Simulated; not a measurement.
Reaction (redistribution): `[SiH3][N]([SiH3])[ZnH]` + `NCC1BN1` → `[NH2][Zn][N]([SiH3])[SiH3]` + `CC1BN1`

Isolated molecules relaxed with PBE0-D4/def2-TZVP; ΔE leaves out vibrations. CCSD(T)/CBS is the MP2 limit (def2-TZVPP, def2-QZVPP) plus CCSD(T) − MP2 in def2-TZVPP, frozen cores. Functionals use def2-TZVPP. B3LYP here is the variant with VWN-RPA as its local correlation; programs differ in this. Scalar relativity is left out up to krypton. Each species was taken in one conformer, which may not be the lowest.

```tsv
level	ΔE (kcal/mol)	difference from CCSD(T)/CBS
B3LYP-D4	-18.8	2.1
ωB97X-V	-18.7	2.2
PBE	-18.9	2.0
r2SCAN	-19.6	1.3
B3LYP	-19.5	1.4
MP2/def2-TZVPP	-21.8	-0.9
SCS-MP2/def2-TZVPP	-20.9	0.0
CCSD/def2-TZVPP	-19.7	1.2
CCSD(T)/def2-TZVPP	-19.8	1.1
HF/def2-QZVPP	-18.3	2.6
CCSD(T)/CBS	-20.9	0
```

Largest T1 diagnostic among the species: 0.015.

In def2-TZVPP, CCSD(T) changes the Hartree–Fock value by −2.0 kcal/mol (the triples alone add −0.1 kcal/mol) and MP2 changes it by −4.0 kcal/mol.

CCSD(T)/CBS has its own doubt, a few kJ/mol, so smaller differences from it don't rank the levels.

Wall-clock times of runs on species here (10 to 13 atoms): PBE0-D4/def2-TZVPP single point (4 runs), 1.9 to 7 s each; PBE0-D4/def2-TZVP vibrational analysis (3 runs), 2.2 to 5.3 min each. They ran on 2 to 4 threads of Arm Neoverse V1 or Arm Neoverse V2. The hosts were shared, and the program was a development build.
